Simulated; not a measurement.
Consider the redistribution: `CC(Cl)BN` + `BC(C)C` → `CC(C)BN` + `BC(C)Cl`.

Gas-phase electronic energies from the program, PBE0-D4/def2-TZVP geometries. CCSD(T)/CBS is the MP2 limit (def2-TZVPP, def2-QZVPP) plus CCSD(T) − MP2 in def2-TZVPP, frozen cores. Functionals use def2-TZVPP. B3LYP here is the variant with VWN-RPA as its local correlation; programs differ in this. HSE06 is defined as in plane-wave codes. One conformer a species, not always the lowest. Close contacts that the SMILES don't draw, and that count in the energies: Cl···B 2.13 Å in `BC(C)Cl`.

```tsv
level	ΔE (kJ/mol)	difference from CCSD(T)/CBS
LDA (SPW92)	-26.7	-15.1
PBE-D4	-20.4	-8.8
revPBE-D4	-19.3	-7.7
BLYP-D4	-11.9	-0.3
r2SCAN-D4	-17.1	-5.5
B97M-V	-12.6	-1.0
B3LYP-D4	-9.3	2.3
r2SCANh-D4	-16.0	-4.4
r2SCAN0-D4	-14.6	-3.0
HSE06-D4	-16.3	-4.7
CAM-B3LYP-D4	-7.2	4.4
ωB97X-V	-8.8	2.8
ωB97M-V	-12.5	-0.9
B2PLYP	-10.7	0.9
PBE-QIDH	-14.8	-3.2
PBE	-20.0	-8.4
revPBE	-17.3	-5.7
r2SCAN	-17.0	-5.4
PBE0	-15.8	-4.2
B3LYP	-8.7	2.9
r2SCANh	-15.9	-4.3
r2SCAN0	-14.5	-2.9
HSE06	-16.1	-4.5
BHLYP	-3.8	7.8
LC-ωPBE	-10.9	0.7
RPA@PBE/def2-TZVPP	-12.5	-0.9
HF/def2-SVP	9.4	21.0
MP2/def2-SVP	-11.5	0.1
CCSD/def2-SVP	-7.3	4.3
CCSD(T)/def2-SVP	-10.9	0.7
HF/def2-TZVPP	8.9	20.5
MP2/def2-TZVPP	-15.6	-4.0
SCS-MP2/def2-TZVPP	-10.3	1.3
CCSD/def2-TZVPP	-8.3	3.3
CCSD(T)/def2-TZVPP	-12.7	-1.1
HF/def2-QZVPP	9.2	20.8
MP2/def2-QZVPP	-14.9	-3.3
SCS-MP2/def2-QZVPP	-9.4	2.2
HF/CBS(def2)	9.2	20.8
MP2/CBS(def2)	-14.5	-2.9
CCSD(T)/CBS	-11.6	0
```

Largest T1 diagnostic among the species: 0.011.

From PBE to PBE0 (25 % exact exchange), in def2-TZVPP and without D4, ΔE moves by +4.2 kJ/mol. In def2-TZVPP, CCSD(T) changes the Hartree–Fock value by −21.6 kJ/mol (the triples alone add −4.4 kJ/mol) and MP2 changes it by −24.6 kJ/mol. Leaving LDA and LC-ωPBE aside and taking each functional with its dispersion term where it has one, the values, not all of them listed here, spread over 16.2 kJ/mol, from PBE-D4 to BHLYP-D4. LDA lies −6.7 kJ/mol from PBE without D4.

CCSD(T)/CBS has its own doubt, a few kJ/mol and more with outer-core shells, so smaller differences from it don't rank the levels.

Wall times of runs on species here (10 to 15 atoms): revPBE-D4/def2-TZVPP single point (4 runs), 2.3 to 4.4 s each; BHLYP-D4/def2-TZVPP single point (4 runs), 3.4 to 6 s each; CCSD(T)/def2-SVP single point (4 runs), 6 to 9 s each; r2SCAN-D4/def2-TZVPP single point (4 runs), 4.7 to 11 s each; wB97M-V/def2-TZVPP single point (4 runs), 12 to 24 s each; CCSD(T)/def2-TZVPP single point (4 runs), 2.7 to 14 min each. They ran on 2 to 4 threads of Arm Neoverse N1 or Arm Neoverse V1 (where recorded). Some hosts were shared with other jobs. The program was a development build.
